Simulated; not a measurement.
All-electron atom: a nucleus of charge 99.8 with 97 electrons in [Rn] 5f11. Method: scalar-relativistic Kohn-Sham, r2SCAN, spin-polarised, spherical densities, finite nucleus; open shells are filled with parallel spins first (spin-orbit coupling, left out, can overturn this in heavy ions); meta-GGA in the generalised Kohn-Sham scheme; Fermi nuclear charge, rms radius 5.85 fm (estimated from 0.836 A^(1/3) + 0.57 fm); computed with a radial shooting solver on a logarithmic mesh with Libxc functionals.

Radial electron density D(r) = 4 pi r^2 rho(r):

```
   r/bohr * D(r) (the largest magnitude, 200, reaches the edge; | marks zero)
 0.001038 |         *
 0.001209 |           *
 0.001396 |             *
 0.001612 |               *
 0.001862 |                  *
 0.002167 |                     *
 0.002503 |                        *
  0.00289 |                           *
 0.003365 |                              *
 0.003886 |                                 *
 0.004488 |                                    *
 0.005183 |                                      *
 0.006034 |                                       *
 0.006969 |                                        *
 0.008048 |                                        *
 0.009294 |                                       *
  0.01082 |                                     *
   0.0125 |                                   *
  0.01443 |                                  *
  0.01667 |                                   *
   0.0194 |                                     *
  0.02241 |                                         *
  0.02588 |                                              *
  0.03013 |                                                   *
  0.03479 |                                                      *
  0.04018 |                                                      *
  0.04641 |                                                   *
  0.05402 |                                              *
  0.06239 |                                           *
  0.07205 |                                           *
  0.08321 |                                               *
  0.09687 |                                                    *
   0.1119 |                                                     *
   0.1292 |                                                *
   0.1504 |                                        *
   0.1737 |                                  *
   0.2006 |                                   *
   0.2317 |                                      *
   0.2697 |                                       *
   0.3115 |                                  *
   0.3598 |                         *
   0.4155 |                 *
   0.4837 |              *
   0.5586 |             *
   0.6451 |             *
    0.745 |           *
   0.8673 |        *
    1.002 |      *
    1.157 |    *
    1.347 |   *
    1.555 |  *
    1.796 | *
    2.074 |*
    2.415 *
    2.789 *
    3.221 *
     3.72 *
     4.33 *
    5.001 *
```

D(r) has 5 maxima, at r = 0.00720, 0.0374, 0.107, 0.257, 0.563 bohr, and minima at 0.0151, 0.0665, 0.185, 0.532 bohr, inside which lie 1.82, 10.76, 30.31, 63.83 electrons.

Time and hardware: the calculation behind this took 0.31 s of wall time on one thread (processor not recorded).
